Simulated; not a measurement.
Isoelectronic series with 81 electrons, all held in the configuration [Hg] 6p1, which need not be the ground one along the series. All-electron calculation, scalar-relativistic Kohn-Sham, SCAN, spin-polarised, spherical densities, finite nucleus; open shells are filled with parallel spins first (spin-orbit coupling, left out, can overturn this in heavy ions); meta-GGA in the generalised Kohn-Sham scheme; Fermi nuclear charge, rms radius of each element as measured or else 0.836 A^(1/3) + 0.57 fm. Program: a radial shooting solver on a logarithmic mesh with Libxc functionals. Total energies (hartree) and mean radii <r> (bohr):

| ion | E (hartree) | 6p up | 6s down | 6s up | 5d down |
|---|---|---|---|---|---|
| Tl | -20243.7924 | 3.682 | 2.444 | 2.498 | 1.385 |
| Bi2+ | -21526.7185 | 2.602 | 2.059 | 2.079 | 1.221 |
| At4+ | -22859.9860 | 2.169 | 1.809 | 1.821 | 1.105 |
| Fr6+ | -24244.1478 | 1.900 | 1.626 | 1.635 | 1.015 |
| Ac8+ | -25681.1519 | 1.708 | 1.485 | 1.491 | 0.9418 |
| Pa10+ | -27171.6485 | 1.559 | 1.370 | 1.375 | 0.8808 |
| Np12+ | -28717.1142 | 1.439 | 1.273 | 1.278 | 0.8286 |
| Am14+ | -30318.4419 | 1.340 | 1.191 | 1.195 | 0.7832 |
| Bk16+ | -31979.4658 | 1.255 | 1.120 | 1.124 | 0.7431 |

Run times: 9 timed runs behind this needed 0.25 to 2.9 s of wall time each (median 0.26 s), on one thread of Arm Neoverse V2. The hosts were shared with other jobs, which can slow a run.
